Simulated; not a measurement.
Values are calculated unless marked as measured or tabulated.
Problem. The mean radii <r> (bohr) of the occupied orbitals of an atom or ion are listed with their occupations. Code: a radial shooting solver on a logarithmic mesh with Libxc functionals. Model: Dirac Kohn-Sham, LDA (Slater exchange, Perdew-Wang correlation), spin-unpolarised, spherical densities, finite nucleus; Fermi nuclear charge, rms radius of each element as measured or else 0.836 A^(1/3) + 0.57 fm.

| orbital | occ. | <r> |
|---|---|---|
| 1s1/2 | 2 | 0.01261 |
| 2s1/2 | 2 | 0.05206 |
| 2p1/2 | 2 | 0.04178 |
| 2p3/2 | 4 | 0.05271 |
| 3s1/2 | 2 | 0.1359 |
| 3p1/2 | 2 | 0.1271 |
| 3p3/2 | 4 | 0.1467 |
| 3d3/2 | 4 | 0.1261 |
| 3d5/2 | 6 | 0.1318 |
| 4s1/2 | 2 | 0.2939 |
| 4p1/2 | 2 | 0.2910 |
| 4p3/2 | 4 | 0.3290 |
| 4d3/2 | 4 | 0.3235 |
| 4d5/2 | 6 | 0.3346 |
| 4f5/2 | 6 | 0.3190 |
| 4f7/2 | 8 | 0.3244 |
| 5s1/2 | 2 | 0.6017 |
| 5p1/2 | 2 | 0.6214 |
| 5p3/2 | 4 | 0.7022 |
| 5d3/2 | 4 | 0.7741 |
| 5d5/2 | 6 | 0.8024 |
| 6s1/2 | 2 | 1.332 |
| 6p1/2 | 2 | 1.486 |
| 6p3/2 | 4 | 1.749 |
| 5f5/2 | 3.85714 | 1.206 |
| 5f7/2 | 5.14286 | 1.250 |

Name the element and its charge. Open shells, if any, are shared by 2j + 1.

Solution. Z = 97, berkelium, charge +2: Bk2+ in [Rn] 5f9. The 1s radius gives Z: for a bare nucleus <r> = (2 gamma + 1)/(2Z) with gamma = sqrt(1 - (Z/c)^2), 0.01244 bohr for Z = 97, and screening makes it slightly larger (0.01261 here). The occupations add up to 95, and the charge is Z minus that.

Cost: the run behind this took 0.23 s of wall time on one thread (processor not recorded).
